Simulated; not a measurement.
Ideal-gas functions of AlClH5PSi, SMILES `P[SiH2][AlH][Cl]` at 400 K and 1 bar, from a frequency run at PBE0-D4/def2-TZVP.

Molar mass 126.54 g/mol, point group C1 (symmetry number 1), electronic degeneracy 1, moments of inertia 119.116, 477.579, 540.213 u Å². Harmonic wavenumbers (cm⁻¹, unscaled): 19, 63, 109, 143, 347, 380, 420, 449, 527, 565, 592, 649, 774, 802, 913, 1089, 1938, 2200, 2213, 2394, 2406.

Use S(trans) = R[1.5 ln M + 2.5 ln T − 1.1517]; rotational temperatures θ = 24.2544 K / I; S(rot) = R[ln(√π/σ · √(T³/θAθBθC)) + 1.5]; for each mode x = 1.438777 ν̃/T, S = R[x/(eˣ − 1) − ln(1 − e⁻ˣ)] and H = RT x/(eˣ − 1); 1 cm⁻¹ = 0.0119627 kJ/mol; R = 8.31446 J/(mol·K).

Problem. By hand: the entropy, in J/(mol·K).

Solution. Translation 175.3. Rotation: θ = 0.2036, 0.0508, 0.0449 K, giving 123.9. Vibration, mode by mode: 30.63, 20.68, 16.15, 13.93, 6.99, 6.33, 5.63, 5.18, 4.14, 3.72, 3.44, 2.93, 2.05, 1.90, 1.38, 0.83, 0.06, 0.03, 0.03, 0.01, 0.01, in all 126.1. Electronic 0.0. Sum 425.3 J/(mol·K).

Problem. By hand: H − E and G − E in kJ/mol, counted from the electronic energy.

Solution. Zero-point energy ½ × 18992 × 0.0119627 = 113.6; thermal vibration 23.3; translation, rotation and pV give 4 RT = 13.3. H − E = 150.2 kJ/mol, and G − E = 150.2 − 400 × 425.3/1000 = -19.9 kJ/mol.

Vibration gives 30 % of the entropy, 81.4 J/(mol·K) of it from the modes under 150 cm⁻¹: soft modes count most, and the harmonic formula is weakest for them. The sum counts one conformer and one mirror image; others add a mixing term.

Wall-clock times of runs on this molecule (9 atoms): PBE0-D4/def2-TZVP relaxation, 31 s; PBE0-D4/def2-TZVP vibrational analysis, 72 s. They ran on 2 threads of AMD EPYC 9B45. The hosts were shared, so the times are rough. The program was a development build.
